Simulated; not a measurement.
Results of a calculation; reference values are marked as such.
Problem. Coulomb parameter of the 4d shell of neutral silver in the model configuration [Kr] 4d8.5 5s1 5p1.5, as a second difference U = [E(n + 0.25) + E(n - 0.25) - 2 E(n)] / (0.25)^2 with all orbitals relaxed. "Bare": the charge of the atom changes with n. "Screened": the 5p shell takes up the change at fixed total charge, which measures U(4d,4d) + U(5p,5p) - 2 U(4d,5p). Code: a radial shooting solver on a logarithmic mesh with Libxc functionals. Model: Dirac Kohn-Sham, PBE, spin-unpolarised, spherical densities, point nucleus; open shells are shared between the two j in proportion to 2j + 1. Estimate both.

Solution. U(bare) = 10.760 eV, U(screened by 5p) = 3.735 eV, against the Slater integral F0(4d,4d) = 18.782 eV with frozen orbitals. The step up makes a negative ion, whose loosely bound charge lowers the bare value.

Run times: 5 timed runs behind this took 0.19 to 0.2 s of wall time each (median 0.19 s), on one thread of Arm Neoverse N1. The hosts were shared, so the times are rough.
